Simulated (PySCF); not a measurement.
C2H12OSi3. Atoms are numbered in the order given.

```xyz
18

C     -2.8782     0.9869    -0.9216
C     -2.0722    -0.1204    -0.2813
O     -1.3144     0.4176     0.7927
Si    -0.1545    -0.4758     1.6057
Si     1.5409    -1.0469     0.0722
Si     1.7894     0.8265    -1.3215
H     -3.4880     0.5953    -1.7504
H     -3.5475     1.4486    -0.1798
H     -2.2105     1.7687    -1.3148
H     -1.4000    -0.5876    -1.0326
H     -2.7412    -0.9217     0.0920
H     -0.7619    -1.6821     2.2592
H      0.3982     0.4254     2.6556
H      1.1858    -2.2467    -0.7525
H      2.8262    -1.3355     0.7857
H      2.9315     0.6693    -2.2740
H      2.0253     2.0437    -0.4866
H      0.5380     1.0303    -2.1149
```

Geometry: r2SCAN-D4/def2-SVP. The structure was generated by enumeration, and PubChem lists no compound with its InChIKey, so it may never have been made. Other conformers were not sampled.

All values below come from PySCF with PBE/def2-TZVP.

ESP charges are fitted to the potential on shells at 1.4 to 2.0 van der Waals radii. Atomic charges (e):

```tsv
atom	IAO	meta-Löwdin	Löwdin	Mulliken	ESP fit
C1	-0.43	-0.35	-0.32	-0.32	…
C2	-0.05	0.01	-0.38	-0.06	…
O3	-0.62	-0.58	0.08	-0.30	-0.30
Si4	0.70	0.60	0.06	0.25	0.15
Si5	0.07	0.03	0.01	-0.04	0.07
Si6	0.26	0.18	0.09	0.04	…
H7	0.15	0.12	0.13	0.11	…
H8	0.15	0.12	0.13	0.12	…
H9	0.15	0.12	0.12	0.12	…
H10	0.12	0.09	0.12	0.09	…
H11	0.13	0.10	0.12	0.10	…
H12	-0.13	-0.10	-0.03	-0.04	-0.04
H13	-0.10	-0.07	-0.02	-0.02	-0.01
H14	-0.07	-0.05	-0.02	0.00	-0.04
H15	-0.07	-0.04	-0.01	-0.01	-0.02
H16	-0.08	-0.06	-0.03	-0.01	-0.02
H17	-0.08	-0.06	-0.02	-0.01	-0.01
H18	-0.09	-0.06	-0.03	-0.02	-0.01
```

Q: What belongs in the gaps? (Estimate from the structure and the level; the computed values follow.)

A: 
- C1, ESP fit: -0.52
- C2, ESP fit: 0.30
- Si6, ESP fit: 0.03
- H7, ESP fit: 0.13
- H8, ESP fit: 0.15
- H9, ESP fit: 0.14
- H10, ESP fit: 0.00
- H11, ESP fit: 0.02

Q: Give the Mayer and Wiberg (Löwdin basis) orders of the bonds. (Estimate from the structure and the level; the computed values follow.)

A: 
```json
[
 {"bond": "C1–C2", "Mayer": "1.03", "Wiberg": "1.34"},
 {"bond": "C2–O3", "Mayer": "0.96", "Wiberg": "1.47"},
 {"bond": "O3–Si4", "Mayer": "1.18", "Wiberg": "1.55"},
 {"bond": "Si4–Si5", "Mayer": "0.93", "Wiberg": "1.11"},
 {"bond": "Si5–Si6", "Mayer": "0.96", "Wiberg": "1.18"},
 {"bond": "C1–H7", "Mayer": "0.95", "Wiberg": "0.90"},
 {"bond": "C1–H8", "Mayer": "0.96", "Wiberg": "0.90"},
 {"bond": "C1–H9", "Mayer": "0.97", "Wiberg": "0.90"},
 {"bond": "C2–H10", "Mayer": "0.94", "Wiberg": "0.86"},
 {"bond": "C2–H11", "Mayer": "0.95", "Wiberg": "0.87"},
 {"bond": "Si4–H12", "Mayer": "0.90", "Wiberg": "0.93"},
 {"bond": "Si4–H13", "Mayer": "0.93", "Wiberg": "0.93"},
 {"bond": "Si5–H14", "Mayer": "0.92", "Wiberg": "0.92"},
 {"bond": "Si5–H15", "Mayer": "0.93", "Wiberg": "0.92"},
 {"bond": "Si6–H16", "Mayer": "0.94", "Wiberg": "0.96"},
 {"bond": "Si6–H17", "Mayer": "0.94", "Wiberg": "0.96"},
 {"bond": "Si6–H18", "Mayer": "0.93", "Wiberg": "0.95"}
]
```
